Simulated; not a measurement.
All-electron atom: Es XXII in [Xe] 4f14 5d10 (the NIST ground configuration).

All-electron calculation, scalar-relativistic Kohn-Sham, LB94 model potential, spin-polarised, spherical densities, finite nucleus; Fermi nuclear charge, rms radius 5.85 fm (estimated from 0.836 A^(1/3) + 0.57 fm). Program: a radial shooting solver on a logarithmic mesh with Libxc functionals.

Energy parts (eV):
| part | energy |
|---|---|
| kinetic | 1116074.72 |
| electron-nucleus | -2316606.85 |
| Hartree | 298955.24 |
(The LB94 potential has no energy functional, so no total or exchange-correlation energy is given.)

Orbitals (lengths in bohr, moments of r in powers of bohr; r(max) is where P^2 peaks):
| orbital | occ. | eigenvalue (eV) | r(max) |
|---|---|---|---|
| 1s | 2 | -139894.5 | 0.007057 |
| 2s | 2 | -27341.49 | 0.04292 |
| 2p | 6 | -22179.07 | 0.03753 |
| 3s | 2 | -7434.442 | 0.1222 |
| 3p | 6 | -6025.656 | 0.1268 |
| 3d | 10 | -4936.870 | 0.1041 |
| 4s | 2 | -2326.228 | 0.2710 |
| 4p | 6 | -1867.740 | 0.2933 |
| 4d | 10 | -1453.020 | 0.2957 |
| 4f | 14 | -1032.329 | 0.2522 |
| 5s | 2 | -887.4056 | 0.5465 |
| 5p | 6 | -733.7944 | 0.6086 |
| 5d | 10 | -584.1704 | 0.6687 |

The highest occupied level is 5d at -584.17 eV. Summed over all electrons, <r^2> = 12.85 bohr^2, which gives a Langevin (diamagnetic) susceptibility term of -10.2 x 10^-6 cm^3/mol. The electron density at the nucleus is 1.258e+07 e/bohr^3 (large components only). For comparison, the ionisation energy in NIST's Atomic Spectra Database is 576 eV (theoretical). In exact Kohn-Sham theory the highest level is minus the ionisation energy, but local and semilocal functionals leave it too shallow, through self-interaction and a potential that decays too fast; potentials with the right tail come closer. The density falls to 0.001 e/bohr^3 at r = 1.69 bohr.

Beside tabulated values, note that scalar-relativistic runs lack spin-orbit coupling.

Time and hardware: the calculation behind this took 0.34 s (wall time) on one thread (processor not recorded).
